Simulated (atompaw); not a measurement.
# What one change does to a pseudopotential (Am, PAW (atompaw))

atompaw 4.2.0.5 input, output lines left out:

```
Am 95
GGA-PBE scalarrelativistic loggrid 2001 logderivrange -6 5 276
7 7 6 5 0 0
7 1 0
6 2 0
5 3 7
0 0 0
c
c
c
c
c
v
v
c
c
c
c
v
v
c
c
c
v
c
c
2
3.00 2.90 2.35 2.50
n
n
y
0.6
n
custom polynom gramschmidtortho besselshape
3 0 ultrasoft
1.90
3.00
2.30
3.00
3.00
3.00
```

Change: wave 7s (bound): rc 3.00 bohr becomes 7s (bound): rc 2.58 bohr.

Cutoffs: the cutoffs (Ry, on a coarse ladder) from which the occupation-weighted sum of valence levels, in a spherical-Bessel basis at the reference potential, stays within 10 and 1 mRy of its value at 400 Ry; they do not see the model core or the augmentation charge, which bear on the density cutoff.

Problem. What does the change do?

Solution. The potential gets harder (18 Ry and 25 Ry → 21 Ry and 25 Ry); both files keep a bound ghost (d, p, s).

| quantity | base | changed |
| --- | --- | --- |
| cutoff, loose | 18 Ry | 21 Ry |
| cutoff, tight | 25 Ry | 25 Ry |
| bound ghosts | s, p, d | s, p, d |
| s: phases at 3.01 bohr within 0.05 rad from the reference energy up to (Ry; the scan ends near 5) | 3.8 | 3.9 |
| p: phases at 3.01 bohr within 0.05 rad from the reference energy up to (Ry; the scan ends near 5) | to the end of the scan | to the end of the scan |
| d: phases at 3.01 bohr within 0.05 rad from the reference energy up to (Ry; the scan ends near 5) | 3.2 | 3.2 |
| lowest overlap eigenvalue by channel | s 0.21, p 0.21, d 0.69 | s 0.44, p 0.21, d 0.69 |

 A true bound ghost makes a file unfit for plane-wave use even where its test errors are small: the radial tests pick states by their node count and pass the ghost by. The cutoffs see the waves, projectors and local potential, not the compensation charge or the core.

The phases are scanned on a grid, which can step over a narrow ghost, so a range of agreement may be shorter than given.

Time and hardware: of two timed runs behind this, the shorter needed 20 s of wall time and the longer 23 s, on one thread (processor not recorded).
